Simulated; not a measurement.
Reactions of `Cc1ccncc1C`.

Calculated with an electronic-structure code (gas phase, PBE0-D4/def2-TZVP geometries, no zero-point term in ΔE). CCSD(T)/CBS is the MP2 limit (def2-TZVPP, def2-QZVPP) plus CCSD(T) − MP2 in def2-TZVPP, frozen cores. This one scheme is used for every species. Functionals use def2-TZVPP. B3LYP here is the variant with VWN-RPA as its local correlation; programs differ in this. Triplets are unrestricted, without spin–orbit coupling. Elements past krypton have def2 core potentials. For Ge, Se, Sn outer-core shells are correlated without core-valence functions, which leaves a few kJ/mol of doubt a bond. Scalar relativity is left out up to krypton. One conformer a species, not always the lowest.

```tsv
reaction	CCSD(T)/CBS(def2) (eV)
`Cc1ccncc1C` → `N#CC1=CCCCC1`	0.50
`Cc1ccncc1C` → `[CH2]` (triplet) + `Cc1ccncc1`	?
`Cc1ccncc1C` → `Cc1ccccc1N`	-0.20
`Cc1ccncc1C` → `[CH2]` (triplet) + `Cc1cccnc1`	4.66
`Cc1ccncc1C` → `Cc1cccnc1C`	?
`Cc1ccncc1C` + H₂ → `Cc1ccncc1` + CH₄	?
`Cc1ccncc1C` + H₂ → `Cc1cccnc1` + CH₄	-0.55
`Cc1ccncc1C` → `Cc1cccc(C)n1`	-0.08
`Cc1ccncc1C` + `[GeH3][CH]=[Se]` → `C[C]([GeH3])=[Se]` + `Cc1cccnc1`	-0.08
`Cc1ccncc1C` + `[SH][Sn][Cl]` → `C[S][Sn][Cl]` + `Cc1ccncc1`	0.25
```

(1) Fill in the missing values. (An estimate is asked.)

Largest T1 diagnostic: 0.015, for `C[S][Sn][Cl]`.

## Answers

(1) The program gave: `Cc1ccncc1C` → `[CH2]` (triplet) + `Cc1ccncc1`: +4.64 eV; `Cc1ccncc1C` → `Cc1cccnc1C`: -0.03 eV; `Cc1ccncc1C` + H₂ → `Cc1ccncc1` + CH₄: -0.58 eV.

Wall-clock times of runs on species here (2 to 17 atoms): PBE0-D4/def2-TZVPP single point (14 runs), 0.05 to 16 s each on 2 threads, plus one NVIDIA H100 GPU for 7 of the runs; PBE0-D4/def2-TZVP vibrational analysis (8 runs), 0.15 s to 2.9 min each on 2 threads, plus one NVIDIA H100 GPU for 3 of the runs. They ran on AMD EPYC 7R13 or Arm Neoverse V1 (where recorded). Some hosts and some GPUs were shared, and the program was a development build.
